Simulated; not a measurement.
Reactions of `[NH2][Al]([F])[SH]`.

Computed with an electronic-structure code on PBE0-D4/def2-TZVP structures; ΔE is electronic, products minus reactants. CBS: MP2 limit from def2 TZ/QZ plus the TZ coupled-cluster correction, frozen cores. This one scheme is used for every species. def2 core potentials past Kr. For Br, Ge, Sn, Te outer-core shells are correlated without core-valence functions, which leaves a few kJ/mol of doubt a bond. Scalar relativity is left out up to krypton. One conformer a species, not always the lowest. Close contacts that the SMILES don't draw, and that count in the energies: H···Al 2.02 Å in `B[NH][Al]([F])[SH]`; O···B 1.68 Å in `BCO`.

Order these by ΔE at CCSD(T)/CBS, lowest first. (Estimate.)
A. `[NH2][Al]([F])[SH]` + `[NH2][SnH2][OH]` → `[NH2][Al]([NH2])[SH]` + `[OH][SnH2][F]`
B. `[NH2][Al]([F])[SH]` + H₂Te → `[NH2][Al]([F])[TeH]` + H₂S
C. `[NH2][Al]([F])[SH]` + CH₃SH → `C[S][Al]([NH2])[F]` + H₂S
D. `[NH2][Al]([F])[SH]` + `BCO` → `BC[O][Al]([F])[SH]` + NH₃
E. `[NH2][Al]([F])[SH]` + `[Cl][GeH]([Cl])[Br]` → `[NH2][Al]([F])[Br]` + `[SH][GeH]([Cl])[Cl]`
F. `[NH2][Al]([F])[SH]` + `BNCOC` → `B[NH][Al]([F])[SH]` + `COCN`
G. `[NH2][Al]([F])[SH]` + H₂ → `[F][AlH][SH]` + NH₃
H. `[NH2][Al]([F])[SH]` + H₂O → `[NH2][Al]([OH])[SH]` + H–F

D (-9.5 kcal/mol), E (-5.3 kcal/mol), B (-1.2 kcal/mol), C (+1.9 kcal/mol), F (+5.1 kcal/mol), A (+8.1 kcal/mol), H (+12.6 kcal/mol), G (+16.9 kcal/mol).

Largest T1 diagnostic: 0.014, for `[OH][SnH2][F]`.

Wall-clock times of runs on species here (2 to 13 atoms): PBE0-D4/def2-TZVP relaxation (23 runs), 0.15 to 66 s each on 2 to 4 threads, plus one NVIDIA H100 GPU for one of the runs; PBE0-D4/def2-TZVP vibrational analysis (19 runs), 0.15 s to 2.2 min each on 2 to 4 threads, plus one NVIDIA H100 GPU for one of the runs. They ran on various AMD EPYC, Arm Neoverse and Intel Xeon processors (where recorded). Some hosts and some GPUs were shared, and the program was a development build.
